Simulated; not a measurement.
Values are calculated unless marked as measured or tabulated.
Isoelectronic series with 46 electrons, all held in the configuration [Kr] 4d10, which need not be the ground one along the series. Code: a radial shooting solver on a logarithmic mesh with Libxc functionals. Model: scalar-relativistic Kohn-Sham, PBE, spin-unpolarised, spherical densities, point nucleus. Total energies (hartree) and orbital eigenvalues (eV):

ion    E (hartree)         4d         4p         4s
Pd     -5045.89144    -4.0477   -51.1990   -85.3318
Xe8+   -7431.63452  -167.8490  -250.8058  -307.3394
Sm16+  -10347.1983  -459.2616  -582.4289  -669.9600
Yb24+  -13820.0155  -865.9318  -1034.828  -1165.007
Pt32+  -17888.2983  -1386.040  -1608.559  -1798.754
Rn40+  -22603.6462  -2019.638  -2306.482  -2582.677
Pu48+  -28037.2604  -2767.538  -3132.720  -3533.923
No56+  -34291.9289  -3630.973  -4092.409  -4678.083
Ds64+  -41527.2712  -4611.422  -5191.630  -6055.429
Og72+  -50022.3626  -5710.422  -6437.288  -7736.240

Run times: 10 timed runs behind this took 0.11 to 0.12 s of wall time each (median 0.12 s), on one thread (processor not recorded).
